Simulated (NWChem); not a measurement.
Species: C$_{2}$H$_{4}$N$_{2}$Si; SMILES C(/C#N)=N/[SiH3]

Results from NWChem. Medium grid unless said otherwise, to which SCAN and Minnesota functionals are sensitive. Coordinates come from a PBE0/def2-SVP optimisation.

Order these by “orbital gap (eV)”, lowest first: r2SCAN/def2-TZVP; PBE0/def2-TZVP; Hartree-Fock/def2-TZVP.

r2SCAN/def2-TZVP (3.52), PBE0/def2-TZVP (5.54), Hartree-Fock/def2-TZVP (13.23)
